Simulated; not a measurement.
The platinum ion Pt4+, 74 electrons, occupied as [Kr] 4d10 4f14 5s2 5p5 5d6 6s1 (not the ground configuration). Calculated with a radial shooting solver on a logarithmic mesh with Libxc functionals: Dirac Kohn-Sham, exchange-only LDA, spin-unpolarised, spherical densities, point nucleus; open shells fill j = l - 1/2 first.

Unscreened Slater integrals over Kohn-Sham orbitals (cm^-1). Large and small components are both included.

integral          value
F0(6s1/2,6s1/2)   90800
F0(6s1/2,5d5/2)  104840
G2(6s1/2,5d5/2)   25016
F0(6s1/2,5d3/2)  105450
G2(6s1/2,5d3/2)   23355
F0(6s1/2,5p3/2)  109870
G1(6s1/2,5p3/2)   10638
F0(5d5/2,5d5/2)  139630
F2(5d5/2,5d5/2)   73752
F4(5d5/2,5d5/2)   49390
F0(5d5/2,5d3/2)  141450
F2(5d5/2,5d3/2)   74643
G2(5d5/2,5d3/2)   74548
G4(5d5/2,5d3/2)   49933
F0(5d5/2,5p3/2)  155300
F2(5d5/2,5p3/2)   79050
G1(5d5/2,5p3/2)   96651
G3(5d5/2,5p3/2)   60210
F0(5d3/2,5d3/2)  143360
F2(5d3/2,5d3/2)   75679
F0(5d3/2,5p3/2)  157980
F2(5d3/2,5p3/2)   81259
G1(5d3/2,5p3/2)  100720
G3(5d3/2,5p3/2)   62743
F0(5p3/2,5p3/2)  179200
F2(5p3/2,5p3/2)   96831

Time and hardware: the calculation behind this took 0.16 s on one thread (processor not recorded).
